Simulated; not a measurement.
Calculated with an electronic-structure code (gas phase, PBE0-D4/def2-TZVP geometries, no zero-point term in ΔE). CCSD(T)/CBS is the MP2 limit (def2-TZVPP, def2-QZVPP) plus CCSD(T) − MP2 in def2-TZVPP, frozen cores. DFT in def2-TZVPP. HSE06 is defined as in plane-wave codes. Elements past krypton have def2 core potentials. For In outer-core shells are correlated without core-valence functions, which leaves a few kJ/mol of doubt a bond. One conformer a species, not always the lowest.

Consider the cleavage of the Si–Si bond: `O=C1C[SiH]1[SiH3]` + `[CH3][In]([OH])[F]` → `[CH3][In]([F])[O][SiH3]` + `O=C1C[SiH2]1`.

CCSD(T)/CBS gives -0.97 eV.

Q: Another level gave -1.00 eV. Which?
A. HSE06-D4/def2-TZVPP
B. BLYP/def2-TZVPP
C. r2SCAN0-D4/def2-TZVPP
D. B2PLYP/def2-TZVPP

A: D. B2PLYP -1.00, HSE06-D4 -0.76, r2SCAN0-D4 -0.92, BLYP -0.86 eV.

Largest T1 diagnostic among the species: 0.017.

From PBE to PBE0 (25 % exact exchange), in def2-TZVPP and without D4, ΔE moves by −0.12 eV. In def2-TZVPP, CCSD(T) changes the Hartree–Fock value by +0.34 eV (the triples alone add +0.05 eV) and MP2 changes it by +0.28 eV.

CCSD(T)/CBS has its own doubt, a few kJ/mol and more with outer-core shells, so smaller differences from it don't rank the levels.

Wall times of runs on species here (8 to 11 atoms): HSE06-D4/def2-TZVPP single point, 3.4 s on 2 threads; PBE0-D4/def2-TZVP vibrational analysis (4 runs), 1.7 to 3.1 min each on 2 to 4 threads, plus one NVIDIA H100 GPU for one of the runs. The processor was Arm Neoverse V1 (where recorded). Some hosts and some GPUs were shared, so the times are rough. The program was a development build.
